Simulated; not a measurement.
Input (wB97X-V/def2-TZVP):

Input:
```yaml
crystal:
  periodic: [false, false, false]
  atoms:
    - {symbol: Si, position_ang: [-1.50778772, 0.13774757, 0.35054881]}
    - {symbol: As, position_ang: [0.78599117, -0.10273817, -0.21715900]}
    - {symbol: H, position_ang: [-2.31214413, -0.74463328, -0.52616254]}
    - {symbol: H, position_ang: [-1.95116584, 1.54029198, 0.15906993]}
    - {symbol: H, position_ang: [-1.74116208, -0.24603510, 1.76427665]}
    - {symbol: H, position_ang: [1.17579141, 0.91227013, 0.86137954]}
basis:
  gaussian:
    orbitals: def2-TZVP
hamiltonian:
  xc: {name: wB97X-V}
magnetization: {spin_polarized: true, initial_magnetization: 1}
relax: {f_tol: 0.003, max_steps: 100}
```

Output:

```
WARN dft: RAYON_NUM_THREADS=1 ignored (pool sized by the plan → 1); use --threads N
Functional definition: wB97X-V
integrals: 0.05 GiB planned
837 factors; their error is unknown
integrals: 0.09 GiB planned
240 factors; integrals over basis functions are off by at most 7.8e-7 eV
mean field: 0.76 GiB planned
mean field evaluation 1: about -68776.1000 eV, gradient 8.1e0 eV
mean field evaluation 2: about -68776.4340 eV, gradient 5.5e0 eV
mean field evaluation 4: about -68776.5080 eV, gradient 2.1e-1 eV
mean field evaluation 8: about -68776.7002 eV, gradient 3.6e-2 eV
mean field evaluation 16: about -68776.7003 eV, gradient 5.5e-5 eV
mean field -68776.70025875 eV, -2527.4971159873 hartree, gradient 5.5e-5 eV, S^2 0.753449; 0 other end points of the search recorded, 0 dependent functions left out
the calculation of the forces begins
reference -68776.70025719 eV, -2527.4971159300 hartree; 26, 25 occupied and 83, 84 virtual orbitals, 837 factors
relax step   1: F+E_penalty+E_count = -68776.70025875 eV  Δ(F+E_penalty+E_count) = +0.000e0 eV  max|allowed force component| = 2.214e-1 eV/Å  Δτ_max = 0.0000 Å  (33 SCF iters, accepted)
these checks for a lower state are left out or cut short: starts, cluster_reference, orbital_swaps, neighbouring_geometries, increment
integrals: 0.05 GiB planned
837 factors; their error is unknown
integrals: 0.09 GiB planned
240 factors; integrals over basis functions are off by at most 7.8e-7 eV
mean field: 0.76 GiB planned
mean field -68776.70346049 eV, -2527.4972336491 hartree, gradient 6.8e-6 eV, S^2 0.753440; 0 other end points of the search recorded, 0 dependent functions left out
the calculation of the forces begins
reference -68776.70345893 eV, -2527.4972335918 hartree; 26, 25 occupied and 83, 84 virtual orbitals, 837 factors
relax step   2: F+E_penalty+E_count = -68776.70346049 eV  Δ(F+E_penalty+E_count) = -3.202e-3 eV  max|allowed force component| = 3.397e-2 eV/Å  Δτ_max = 0.0200 Å  (38 SCF iters, accepted)
these checks for a lower state are left out or cut short: starts, cluster_reference, orbital_swaps, neighbouring_geometries, increment
integrals: 0.05 GiB planned
837 factors; their error is unknown
integrals: 0.09 GiB planned
240 factors; integrals over basis functions are off by at most 7.8e-7 eV
mean field: 0.76 GiB planned
mean field evaluation 32: about -68776.7037 eV, gradient 7.1e-6 eV
mean field -68776.70366803 eV, -2527.4972412761 hartree, gradient 7.1e-6 eV, S^2 0.753439; 0 other end points of the search recorded, 0 dependent functions left out
the calculation of the forces begins
reference -68776.70366647 eV, -2527.4972412187 hartree; 26, 25 occupied and 83, 84 virtual orbitals, 837 factors
relax step   3: F+E_penalty+E_count = -68776.70366803 eV  Δ(F+E_penalty+E_count) = -2.075e-4 eV  max|allowed force component| = 1.026e-2 eV/Å  Δτ_max = 0.0071 Å  (38 SCF iters, accepted)
these checks for a lower state are left out or cut short: starts, cluster_reference, orbital_swaps, neighbouring_geometries, increment
integrals: 0.05 GiB planned
837 factors; their error is unknown
integrals: 0.09 GiB planned
240 factors; integrals over basis functions are off by at most 7.8e-7 eV
mean field: 0.76 GiB planned
mean field -68776.70371488 eV, -2527.4972429978 hartree, gradient 6.4e-5 eV, S^2 0.753440; 0 other end points of the search recorded, 0 dependent functions left out
the calculation of the forces begins
reference -68776.70371332 eV, -2527.4972429404 hartree; 26, 25 occupied and 83, 84 virtual orbitals, 837 factors
relax step   4: F+E_penalty+E_count = -68776.70371488 eV  Δ(F+E_penalty+E_count) = -4.685e-5 eV  max|allowed force component| = 3.247e-3 eV/Å  Δτ_max = 0.0037 Å  (27 SCF iters, accepted)
these checks for a lower state are left out or cut short: starts, cluster_reference, orbital_swaps, neighbouring_geometries, increment
integrals: 0.05 GiB planned
837 factors; their error is unknown
integrals: 0.09 GiB planned
240 factors; integrals over basis functions are off by at most 7.8e-7 eV
mean field: 0.76 GiB planned
mean field -68776.70371549 eV, -2527.4972430201 hartree, gradient 1.6e-5 eV, S^2 0.753440; 0 other end points of the search recorded, 0 dependent functions left out
the calculation of the forces begins
reference -68776.70371393 eV, -2527.4972429627 hartree; 26, 25 occupied and 83, 84 virtual orbitals, 837 factors
relax step   5: F+E_penalty+E_count = -68776.70371549 eV  Δ(F+E_penalty+E_count) = -6.062e-7 eV  max|allowed force component| = 7.150e-4 eV/Å  Δτ_max = 0.0003 Å  (25 SCF iters, accepted)
integrals: 0.05 GiB planned
837 factors; their error is unknown
integrals: 0.09 GiB planned
240 factors; integrals over basis functions are off by at most 7.8e-7 eV
mean field: 0.76 GiB planned
mean field -68776.70371549 eV, -2527.4972430201 hartree, gradient 1.6e-5 eV, S^2 0.753440; 1 other end points of the search recorded, 0 dependent functions left out
the calculation of the forces begins
reference -68776.70371393 eV, -2527.4972429627 hartree; 26, 25 occupied and 83, 84 virtual orbitals, 837 factors
Total energy: -68776.70371393 eV, -2527.4972429627 hartree
Atom 0 at    -1.502005     0.136784     0.348720 Å, force     0.000653     0.000114     0.000041 eV/Å
Atom 1 at     0.772029    -0.098823    -0.210976 Å, force    -0.000715     0.000025     0.000121 eV/Å
Atom 2 at    -2.310973    -0.745665    -0.527464 Å, force     0.000248    -0.000125    -0.000171 eV/Å
Atom 3 at    -1.941833     1.542224     0.156756 Å, force    -0.000316     0.000071     0.000028 eV/Å
Atom 4 at    -1.731453    -0.247303     1.764838 Å, force    -0.000305    -0.000020     0.000110 eV/Å
Atom 5 at     1.163757     0.909686     0.860079 Å, force     0.000435    -0.000064    -0.000128 eV/Å
Dipole moment:    -0.046018     0.045405     0.056548 e Å
```
